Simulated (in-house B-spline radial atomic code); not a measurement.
Configurations of the radon ion Rn²⁺, with energies counted from [Xe] 4f14 5d10 6s2 6p4. All numbers are computed (Dirac-Hartree-Fock, average of configuration; Fermi nucleus of rms radius 5.6915 fm) with a B-spline radial code for spherical atoms, not measured. Energies include first-order Breit, QED and recoil terms.

Occupations are held fixed; configurations that lie above the ionisation limit could autoionise.

```csv
configuration,E - E(ref) (eV),highest orbital,its <r> (bohr)
[Xe] 4f14 5d10 6s2 6p3 7f1,25.113,7f7/2,12.96
[Xe] 4f14 5d10 6s2 6p3 10d1,26.677,10d5/2,24.29
[Xe] 4f14 5d10 6s1 6p4 9g1,44.495,9g7/2,37
[Xe] 4f14 5d9 6s2 6p4 8s1,65.626,8s1/2,7.634
[Xe] 4f13 5d10 6s2 6p4 8g1,252.01,8g7/2,28.54
[Kr] 4d9 4f14 5s2 5p6 5d10 5g1 6s2 6p4,570.39,5g7/2,9.122
[Kr] 4d9 4f14 5s2 5p6 5d10 6s2 6p4 9f1,573.05,9f7/2,25.16
[Kr] 4d9 4f14 5s2 5p6 5d10 6s2 6p4 9g1,573.79,9g7/2,37.02
```

**Question.** Order these further configurations by energy, lowest first.
A. [Kr] 4d9 4f14 5s2 5p6 5d10 6s2 6p4 9s1
B. [Xe] 4f14 5d9 6s2 6p5
C. [Xe] 4f14 5d10 5f1 6s2 6p3
D. [Kr] 4d9 4f14 5s2 5p6 5d10 6s2 6p4 10s1
E. [Xe] 4f14 5d10 6s1 6p4 8g1

**Answer.** C (20.119 eV), B (43.078 eV), E (44.092 eV), A (570.16 eV), D (571.77 eV).

**Question.** How far above the reference does [Xe] 4f14 5d10 6s1 6p4 7d1 lie?

**Answer.** 38.415 eV; its least bound orbital is 7d5/2 with <r> = 7.324 bohr.

**Question.** How far above the reference does [Xe] 4f14 5d10 6s2 6p3 10s1 lie?

**Answer.** 25.629 eV; its least bound orbital is 10s1/2 with <r> = 17.64 bohr.

**Question.** How far above the reference does [Xe] 4f14 5d10 6s1 6p4 9f1 lie?

**Answer.** 43.809 eV; its least bound orbital is 9f7/2 with <r> = 25.68 bohr.

Run times: 18 timed runs behind this took 1.7 to 11 s of wall time each (median 5.3 s), on one thread (processor not recorded).
